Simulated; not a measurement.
Species: Bk51+. Configuration: [Kr] 4d10. Calculated with a radial shooting solver on a logarithmic mesh with Libxc functionals: Dirac Kohn-Sham, PBE, spin-unpolarised, spherical densities, point nucleus.

Unscreened Slater integrals over Kohn-Sham orbitals (eV). Large and small components are both included. Empty in this configuration: 5s1/2.

integral          value
F0(4d5/2,4d5/2)  81.993
F2(4d5/2,4d5/2)  41.580
F4(4d5/2,4d5/2)  28.317
F0(4d5/2,4d3/2)  83.096
F2(4d5/2,4d3/2)  41.992
G2(4d5/2,4d3/2)  41.571
G4(4d5/2,4d3/2)  28.329
F0(4d5/2,4p3/2)  81.256
F2(4d5/2,4p3/2)  41.277
G1(4d5/2,4p3/2)  50.661
G3(4d5/2,4p3/2)  32.609
F0(4d5/2,4p1/2)  85.399
G3(4d5/2,4p1/2)  34.086
F0(4d5/2,5s1/2)  59.032
G2(4d5/2,5s1/2)  7.1726
F0(4d3/2,4d3/2)  84.268
F2(4d3/2,4d3/2)  42.527
F0(4d3/2,4p3/2)  82.309
F2(4d3/2,4p3/2)  41.558
G1(4d3/2,4p3/2)  50.000
G3(4d3/2,4p3/2)  32.330
F0(4d3/2,4p1/2)  86.699
G1(4d3/2,4p1/2)  55.398
F0(4d3/2,5s1/2)  59.415
G2(4d3/2,5s1/2)  6.8513
F0(4p3/2,4p3/2)  80.811
F2(4p3/2,4p3/2)  41.711
F0(4p3/2,4p1/2)  84.746
G2(4p3/2,4p1/2)  40.616
F0(4p3/2,5s1/2)  58.845
G1(4p3/2,5s1/2)  6.5154
F0(4p1/2,4p1/2)  89.696
F0(4p1/2,5s1/2)  60.274
G1(4p1/2,5s1/2)  6.1216
F0(5s1/2,5s1/2)  50.134

Cost: the calculation behind this needed 0.11 s (wall time) on one thread (processor not recorded).
